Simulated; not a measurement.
CH₁₀AlClO₃Si₂, singlet: a pair in one relaxed arrangement.

The input file, in.yaml:

```yaml
crystal:
  periodic: [false, false, false]
  atoms:
    - {symbol: C, position_ang: [0.144859, -0.633336, -2.766908]}
    - {symbol: Cl, position_ang: [-0.963437, -1.111369, -1.441336]}
    - {symbol: H, position_ang: [-0.220603, -1.112310, -3.670631]}
    - {symbol: H, position_ang: [1.134896, -0.984975, -2.486606]}
    - {symbol: H, position_ang: [0.111391, 0.449862, -2.845164]}
    - {symbol: Si, position_ang: [-1.475182, -1.243264, 2.895446]}
    - {symbol: O, position_ang: [-0.396222, -1.123438, 1.696820]}
    - {symbol: Al, position_ang: [0.518712, -0.477784, 0.433814]}
    - {symbol: O, position_ang: [1.914668, -1.288171, -0.116032]}
    - {symbol: O, position_ang: [0.514870, 1.186844, 0.157210]}
    - {symbol: Si, position_ang: [0.518818, 2.717308, -0.344886]}
    - {symbol: H, position_ang: [-1.093850, -2.348087, 3.816632]}
    - {symbol: H, position_ang: [-2.829556, -1.538030, 2.348293]}
    - {symbol: H, position_ang: [-1.554297, 0.019127, 3.681030]}
    - {symbol: H, position_ang: [2.128537, -2.160745, 0.209438]}
    - {symbol: H, position_ang: [-0.506168, 3.519210, 0.376274]}
    - {symbol: H, position_ang: [1.849766, 3.349325, -0.138623]}
    - {symbol: H, position_ang: [0.202800, 2.779831, -1.804770]}
basis:
  gaussian: {orbitals: "def2-TZVPPD.json"}
hamiltonian: {xc: {name: wB97X-V}}
```

The basis file named in the input lies beside it (Basis Set Exchange, JSON).

Launched with

```bash
dft run in.yaml --threads 4 --pin off --events-out ev --progress --plain --max-ram 66560MiB --backend cuda --devices 0, --max-vram 37GiB
```

The run's output:

```
Functional definition: wB97X-V
  name "wB97X-V"
  cite "Mardirossian & Head-Gordon, Phys. Chem. Chem. Phys. 16, 9904 (2014) doi:10.1039/C3CP54374A"
  cite "Becke, J. Chem. Phys. 107, 8554 (1997) doi:10.1063/1.475007"
  cite "Vydrov & Van Voorhis, J. Chem. Phys. 133, 244103 (2010) doi:10.1063/1.3521275"
  parameter omega = 0.3/bohr
  parameter cx = 0.167
  parameter cx1 = 0.603
  parameter cx2 = 1.194
  parameter css0 = 0.556
  parameter css1 = -0.257
  parameter cos0 = 1.219
  parameter cos1 = -1.850
  parameter b = 6.0
  parameter c = 0.01
  exchange = spin_sum(e_x_unif_sr(omega)*poly(b97_u_x, 1 - cx, cx1, cx2)) + cx*exact_x_sr(omega) + exact_x_lr(omega)
  correlation = spin_sum(e_c_pw_same_spin*poly(b97_u_same, css0, css1))
      + integral(e_c_pw_opposite_spin*poly(b97_u_opposite, cos0, cos1)) + vv10(b, c)
2581 factors; their error is unknown
736 factors; integrals over basis functions are off by at most 3.4e-5 eV
mean field evaluation 1: about -42207.0905 eV, gradient 9.0e1 eV
mean field evaluation 2: about -42202.7125 eV, gradient 1.0e2 eV
mean field evaluation 4: about -42220.0621 eV, gradient 2.7e0 eV
mean field evaluation 8: about -42220.0960 eV, gradient 7.9e-2 eV
mean field evaluation 16: about -42220.1404 eV, gradient 2.0e-4 eV
mean field -42220.14044865 eV, -1551.5615436489 hartree, gradient 4.3e-5 eV, S^2 0.000000; 0 other end points of the search recorded, 0 dependent functions left out
reference -42220.14044478 eV, -1551.5615435065 hartree; 49, 49 occupied and 473, 473 virtual orbitals, 2581 factors
Total energy: -42220.14044478 eV, -1551.5615435065 hartree
```

The lines “mean field evaluation” count trial sets of orbitals through the whole run, from several starts and some on an approximate energy, so they need not fall steadily or lie above the final value.

Time: 6 s of wall clock on 4 CPU threads and a share of one NVIDIA H100; the host was shared. Peak host memory: 1.4 GiB.
